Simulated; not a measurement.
Ionisation ladder of barium, from Ba XLV to Ba LVI. Each ion is in the ground configuration listed by NIST, and IE = E(next ion) - E(this ion), with E = 0 for the bare nucleus. All-electron calculation, Dirac Kohn-Sham, BLYP, spin-unpolarised, spherical densities, finite nucleus; open shells fill j = l - 1/2 first; Fermi nuclear charge, rms radius 4.8378 fm. Program: a radial shooting solver on a logarithmic mesh with Libxc functionals.

species    configuration  IE, Delta-SCF (eV)  -e(HOMO) (eV)   HOMO  <r> HOMO (bohr)  IE, NIST (eV)    kind  error (eV)
Ba XLV          [Ne] 3s2              3561.6         3518.6  3s1/2            0.259           3546  theory       +15.6
Ba XLVI         [Ne] 3s1              3646.2         3604.2  3s1/2            0.257           3640  theory        +6.2
Ba XLVII            [Ne]              8341.6         8219.9  2p3/2           0.0956           8326  theory       +15.6
Ba XLVIII   [He] 2s2 2p5              8586.4         8463.6  2p3/2           0.0948           8565  theory       +21.4
Ba XLIX     [He] 2s2 2p4              8833.1         8709.4  2p3/2           0.0941           8831  theory        +2.1
Ba L        [He] 2s2 2p3              9081.3         8957.0  2p3/2           0.0934           9077  theory        +4.3
Ba LI       [He] 2s2 2p2              9766.2         9633.5  2p1/2           0.0873           9739  theory       +27.2
Ba LII      [He] 2s2 2p1             10031.4         9898.9  2p1/2           0.0866          10023  theory        +8.4
Ba LIII         [He] 2s2             10413.9        10306.7  2s1/2            0.103          10376  theory       +37.9
Ba LIV          [He] 2s1             10619.4        10519.7  2s1/2            0.103        10616.4  theory        +2.9
Ba LV               [He]               43680          43228  1s1/2           0.0254        43485.4  theory      +194.6
Ba LVI               1s1               44527          44125  1s1/2           0.0253        44561.6  theory       -34.5

Reference values: NIST Atomic Spectra Database (exp. = measured, semi-emp. = semi-empirical, theory = theoretical value adopted there). The ionisation energy per charge of the ion left behind rises most, in proportion, at Ba LV ([He]), from 196.65 to 794.18 eV. Spin polarisation and multiplet splitting are left out, so open shells lie too high by an amount that depends on their filling.

Beside tabulated values, note that spin-unpolarised runs miss the spin-polarisation part of the exchange energy of open shells.

Cost: 12 timed runs behind this took 0.01 to 0.04 s of wall time each (median 0.03 s), on one thread (processor not recorded).
